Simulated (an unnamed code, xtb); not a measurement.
**A geometry optimisation of CH5F3Si2 with r2SCAN-D4/def2-SVP**

The starting geometry of this gas-phase singlet has its atoms placed at random.

```xyz
11

C    -0.0064   -0.3275   -0.2318
F    -1.6080   -0.0019    0.2108
F    -1.4244   -0.2418   -1.3534
F     0.2823    2.1841   -0.0381
Si    1.7029    0.7078   -0.0583
Si   -0.7441   -0.3983    2.3629
H     0.5308    1.6785   -0.6025
H    -0.5458   -0.8020    1.0744
H     0.6859   -1.0391    0.4316
H     0.3354   -0.7964   -1.2137
H     1.1237   -0.5548    2.3304
```

Q: Guess where an optimisation with r2SCAN-D4/def2-SVP ends from this start.

A: It ends as a structure with F4 bridging Si5 and H7, H11 bridging Si5 and Si6, given below by its coordinates. Distances that change by over a tenth: F4–H7 (0.80 → 1.02 Å), Si6–H8 (1.36 → 1.55 Å). Contacts that open: Si5–H7 (1.62 → 2.35 Å). Contacts that close: C1–F3 (1.81 → 1.46 Å), F2–Si6 (2.35 → 1.68 Å), Si5–H11 (2.76 → 1.62 Å), Si6–H11 (1.87 → 1.74 Å).

The energy falls by 16.59 eV over 20 steps:

```tsv
step	E − E(last) (eV)
1	16.595
3	9.159
5	6.641
7	3.030
9	0.827
12	0.026
14	0.005
16	0.001
18	0.000
20	0.000
```

Final geometry (Å):

```yaml
atoms:
  - { symbol: C, position_ang: [0.3104, -0.5337, -0.8319] }
  - { symbol: F, position_ang: [-1.5218, 0.3394, 1.0947] }
  - { symbol: F, position_ang: [-0.5971, 0.4602, -1.3847] }
  - { symbol: F, position_ang: [0.4129, 1.9345, 0.0567] }
  - { symbol: Si, position_ang: [1.6270, 0.4299, 0.3256] }
  - { symbol: Si, position_ang: [-0.6507, -0.1292, 2.4534] }
  - { symbol: H, position_ang: [-0.2829, 1.4847, -0.5340] }
  - { symbol: H, position_ang: [-0.3305, -1.5780, 1.9949] }
  - { symbol: H, position_ang: [-0.3271, -1.2686, -0.3222] }
  - { symbol: H, position_ang: [0.7961, -0.9928, -1.7066] }
  - { symbol: H, position_ang: [0.8961, 0.2624, 1.7666] }
```

From the same start GFN2-xTB ends elsewhere, in pieces: CH4F2Si2 + FH.

From so rough a start the end depends on the optimiser's path, so another program may land elsewhere. No frequencies were run, so the end isn't proven a minimum. Run with the unnamed code, 32 s on 2 threads of Intel(R) Xeon(R) 6975P-C (Granite Rapids), with other jobs on the host.
